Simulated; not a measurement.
Results of a calculation; reference values are marked as such.
Isoelectronic series with 49 electrons, each ion in its NIST ground configuration. Level of theory: Dirac Kohn-Sham, PBE, spin-unpolarised, spherical densities, finite nucleus; open shells fill j = l - 1/2 first; Fermi nuclear charge, rms radius of each element as measured or else 0.836 A^(1/3) + 0.57 fm (a radial shooting solver on a logarithmic mesh with Libxc functionals). Total energies (hartree) and orbital eigenvalues (eV):

\begin{tabular}{lrrrr}
ion & configuration & E (hartree) & 4d5/2 & 4d3/2 \\ \hline
In & [Kr] 4d10 5s2 5p1 & -5883.07948 & -18.1093 & -18.9683 \\
Xe5+ & [Kr] 4d10 5s2 5p1 & -7444.10345 & -118.7658 & -120.7872 \\
Pr10+ & [Kr] 4d10 5s2 5p1 & -9216.4346 & -271.3595 & -275.2657 \\
Gd15+ & [Kr] 4d10 4f3 & -11208.4860 & -441.0556 & -447.4287 \\
Tm20+ & [Kr] 4d10 4f3 & -13430.0603 & -676.9665 & -687.2187 \\
W25+ & [Kr] 4d10 4f3 & -15889.2813 & -957.2872 & -972.9105 \\
Au30+ & [Kr] 4d10 4f3 & -18598.4629 & -1281.408 & -1304.230 \\
Po35+ & [Kr] 4d10 4f3 & -21572.3721 & -1649.071 & -1681.299 \\
Ac40+ & [Kr] 4d10 4f3 & -24829.3202 & -2060.182 & -2104.445 \\
Pu45+ & [Kr] 4d10 4f3 & -28391.1602 & -2514.740 & -2574.135 \\
Es50+ & [Kr] 4d10 4f3 & -32288.2412 & -3012.784 & -3090.926 \\
\end{tabular}

Run times: 11 timed runs behind this took 0.12 to 0.14 s of wall time each (median 0.12 s), on one thread (processor not recorded).
